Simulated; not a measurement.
The numbers below are computed, except where a source is named.
The einsteinium ion Es38+, configuration [Kr] 4d10 4f14 5s1. Code: a radial shooting solver on a logarithmic mesh with Libxc functionals. Model: scalar-relativistic Kohn-Sham, LB94 model potential, spin-polarised, spherical densities, finite nucleus; open shells are filled with parallel spins first (spin-orbit coupling, left out, can overturn this in heavy ions); Fermi nuclear charge, rms radius 5.85 fm (estimated from 0.836 A^(1/3) + 0.57 fm).

Unscreened Slater integrals over Kohn-Sham orbitals (hartree). They are taken over the spin-up orbitals.

\begin{tabular}{lr}
integral & value \\ \hline
F0(5s,5s) & 1.6990 \\
F0(5s,4f) & 2.0294 \\
G3(5s,4f) & 0.23797 \\
F0(5s,4d) & 2.0107 \\
G2(5s,4d) & 0.25331 \\
F0(5s,4p) & 2.0210 \\
G1(5s,4p) & 0.21007 \\
F0(4f,4f) & 3.0435 \\
F2(4f,4f) & 1.5988 \\
F4(4f,4f) & 1.0397 \\
F6(4f,4f) & 0.75945 \\
F0(4f,4d) & 2.9306 \\
F2(4f,4d) & 1.4605 \\
F4(4f,4d) & 0.94772 \\
G1(4f,4d) & 1.5498 \\
G3(4f,4d) & 1.0499 \\
G5(4f,4d) & 0.76537 \\
F0(4f,4p) & 2.9665 \\
F2(4f,4p) & 1.5010 \\
G2(4f,4p) & 1.2306 \\
G4(4f,4p) & 0.89022 \\
F0(4d,4d) & 2.8734 \\
F2(4d,4d) & 1.4665 \\
F4(4d,4d) & 0.99360 \\
F0(4d,4p) & 2.9034 \\
F2(4d,4p) & 1.4909 \\
G1(4d,4p) & 1.8732 \\
G3(4d,4p) & 1.1905 \\
F0(4p,4p) & 2.9410 \\
F2(4p,4p) & 1.5338 \\
\end{tabular}

Time and hardware: the run behind this took 0.31 s of wall time on one thread (processor not recorded).
